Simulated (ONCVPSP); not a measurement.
## Scattering properties, ONCV potential for Sr (Z = 38)

ONCVPSP 4.0.1 input, shortened (lines: element, Z, core and valence counts, functional; n l f; lmax; l rc ep ncon nbas qcut; lloc lpopt rc5 dvloc0; l nproj debl; icmod fcfact rcfact), PBEsol, scalar-relativistic:

```
  Sr 38.00    7    3  -116133      upf
    1    0    2.00
    2    0    2.00
    2    1    6.00
    3    0    2.00
    3    1    6.00
    3    2   10.00
    4    0    2.00
    4    1    6.00
    4    2    1.00
    5    0    1.00
    2
    0    3.70    0.00    4    7    1.60
    1    2.40    0.00    4    8    6.90
    2    3.85    0.00    4    9    4.80
    4    5    1.50    6.00
    0    1    0.40
    1    1    0.80
    2    2    3.10
    0    0.00    0.00
```

The phase is arctan(r·R′/R) of the radial function R(r), unwrapped; energies in Ha, scanned from -2 to 5 Ha. A pole is an energy at which the radial function vanishes at the test radius. The pseudo phase is shifted by a multiple of π to meet the all-electron one at the reference energy, and phase errors are pseudo minus all-electron; the curves can meet again beyond the range given. Levels narrower than the energy grid can be missing from the lists of poles. n/a: not evaluated, since a narrow level or a reset projector energy made the automatic matching unsafe.

**Question.** For each channel, where are the poles, and over which energies does the pseudopotential scatter like the atom?

**Answer.**

```json
{"channel": "s", "radius (bohr)": "3.76", "reference energy (Ha)": "-0.12", "poles, all-electron": "0.43, 2.56", "poles, pseudo": "-0.04, 0.49, 2.20, 4.40", "unbroken range about the reference energy with phases within 0.05 rad": "n/a", "phase error 1 Ha above the reference energy (rad)": "n/a"}
{"channel": "p", "radius (bohr)": "2.44", "reference energy (Ha)": "-0.81", "poles, all-electron": "-0.56, 3.30", "poles, pseudo": "-0.56, 2.97", "unbroken range about the reference energy with phases within 0.05 rad": "below 0.5", "phase error 1 Ha above the reference energy (rad)": "-0.015"}
{"channel": "d", "radius (bohr)": "3.92", "reference energy (Ha)": "-0.03", "poles, all-electron": "0.11, 1.34, 3.39", "poles, pseudo": "0.12, 1.45, 3.41", "unbroken range about the reference energy with phases within 0.05 rad": "below 0.4", "phase error 1 Ha above the reference energy (rad)": "+0.041"}
```

Note: ghosts flagged at negative energy: s at -0.58 eV; no localised positive-energy state flagged. A true bound ghost makes a file unfit for plane-wave use.

Phases in the p channel:

| E (Ha) | all-electron | pseudo |
| --- | --- | --- |
| -1.98 | 1.232 | 1.231 |
| -1.62 | 1.123 | 1.121 |
| -1.26 | 0.756 | 0.753 |
| -0.90 | -1.033 | -1.033 |
| -0.54 | -1.582 | -1.583 |
| -0.18 | -1.761 | -1.766 |
| 0.18 | -1.930 | -1.945 |
| 0.54 | -2.245 | -2.306 |
| 0.90 | -3.125 | -3.337 |
| 1.26 | -4.059 | -4.168 |
| 1.62 | -4.381 | -4.436 |
| 1.98 | -4.518 | -4.556 |
| 2.34 | -4.596 | -4.628 |
| 2.70 | -4.648 | -4.679 |
| 3.06 | -4.689 | -4.723 |
| 3.42 | -4.724 | -4.765 |
| 3.78 | -4.758 | -4.814 |
| 4.14 | -4.795 | -4.884 |
| 4.50 | -4.842 | -5.013 |
| 4.86 | -4.912 | -5.403 |

Cost: the ONCVPSP run behind this needed 4.3 s (wall time) on one thread (processor not recorded).
